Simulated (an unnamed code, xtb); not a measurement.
# Relative energy of two conformers of CHClFTe

Structure I is `F[CH][Te]Cl`, a doublet and structure II is `F[CH][Te]Cl`, a doublet. Both are isolated molecules in the gas phase, relaxed with PBE0-D3(BJ)/def2-SVP.

I (Å):

```xyz
5

C     0.1019   -2.6531   -0.6715
Cl   -0.0621    0.4907   -1.9701
F     1.4166   -2.6872   -0.6506
Te   -0.9375   -0.9526   -0.2387
H    -0.3711   -3.6035   -0.9468
```

II (Å):

```yaml
atoms:
  - { symbol: C, position_ang: [-0.3736, 0.6745, 0.7075] }
  - { symbol: Cl, position_ang: [1.8464, -1.4734, -0.7202] }
  - { symbol: F, position_ang: [-0.3611, 1.2035, 1.9153] }
  - { symbol: Te, position_ang: [-0.2705, -1.3503, 0.4431] }
  - { symbol: H, position_ang: [-0.2348, 1.3975, -0.1056] }
```

Energies in hartree; the thermal terms are from PBE0-D3(BJ)/def2-SVP harmonic frequencies (ideal gas, rigid rotor, one conformer each, 298.15 K, 1 atm) and include the zero-point energy:

|  | I | II |
| --- | --- | --- |
| E, CCSD(T)/def2-SVP | −864.653129 | −864.653546 |
| E, MP2/def2-SVP | −864.600191 | −864.600793 |
| E, MP2/def2-TZVPP | −865.441122 | −865.441072 |
| zero-point energy | 0.017346 | 0.017406 |
| H(298 K) − E | 0.023847 | 0.023863 |
| G(298 K) − E | −0.014866 | −0.014760 |

**Question.** Correct the CCSD(T) difference for the basis set by the MP2 change, then work out ΔE, ΔE₀, ΔH and ΔG for I → II in kcal/mol (1 Eh = 627.51 kcal/mol) and the equilibrium ratio [II]/[I].

**Answer.** 1. Differences II − I: CCSD(T) −0.000417, MP2 in the small set −0.000602, MP2 in the large set +0.000050 Eh.
2. ΔE = −0.000417 + (+0.000050 − (−0.000602)) = +0.000235 Eh = +0.15 kcal/mol.
3. ΔE₀ = ΔE + ΔZPE = +0.000235 + (+0.000060) Eh = +0.19 kcal/mol.
4. ΔH = ΔE + (+0.000016) Eh = +0.16 kcal/mol.
5. ΔG = ΔE + (+0.000106) Eh = +0.21 kcal/mol, so ΔS = (ΔH − ΔG)/T = −0.8 J/(mol K).
6. kT = 0.9442 mEh, so K = [II]/[I] = exp(−ΔG/kT) = exp(−0.36) ≈ 0.7.

The two are too close for this level to say which is favoured. An error of 1 kcal/mol in ΔG would change K by a factor of 5.4. Mirror images and further conformers aren't counted.

Other levels gave ΔE = −0.2 (PBE0-D3(BJ)/def2-SVP); −0.6 (HF/def2-SVP); −0.4 (MP2/def2-SVP); −0.3 (CCSD(T)/def2-SVP) kcal/mol. Open shells are spin-unrestricted. The correlated steps freeze 11 core orbitals; the filled d shell of Te is correlated, in a basis made for valence electrons. Atoms past krypton carry core potentials in the def2 sets, without spin–orbit terms. Programs: unnamed code.

The unnamed code was a development build.
